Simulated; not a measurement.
Values are calculated unless marked as measured or tabulated.
All-electron atom: Cd V in [Kr] 4d8 (the NIST ground configuration). Code: a radial shooting solver on a logarithmic mesh with Libxc functionals. Model: scalar-relativistic Kohn-Sham, LDA (Slater exchange, Perdew-Wang correlation), spin-unpolarised, spherical densities, point nucleus.

Radial electron density D(r) = 4 pi r^2 rho(r):

```
   r/bohr * D(r) (the largest magnitude, 77.6, reaches the edge; | marks zero)
 0.002603 |    *
 0.003389 |      *
 0.004378 |          *
 0.005701 |               *
 0.007423 |                     *
 0.009589 |                            *
  0.01249 |                                   *
  0.01626 |                                        *
    0.021 |                                           *
  0.02735 |                                         *
  0.03561 |                                      *
    0.046 |                                     *
   0.0599 |                                           *
  0.07737 |                                                   *
   0.1007 |                                                      *
   0.1312 |                                              *
   0.1695 |                                     *
   0.2207 |                                       *
   0.2873 |                                            *
   0.3712 |                                  *
   0.4833 |                 *
   0.6293 |            *
   0.8129 |             *
    1.059 |          *
    1.367 |     *
     1.78 | *
    2.318 *
    2.995 *
      3.9 *
```

D(r) has 4 maxima, at r = 0.0213, 0.0945, 0.281, 0.826 bohr, and minima at 0.0421, 0.182, 0.624 bohr, inside which lie 2.01, 11.12, 29.09 electrons.

The run behind this took 0.14 s on one thread (processor not recorded).
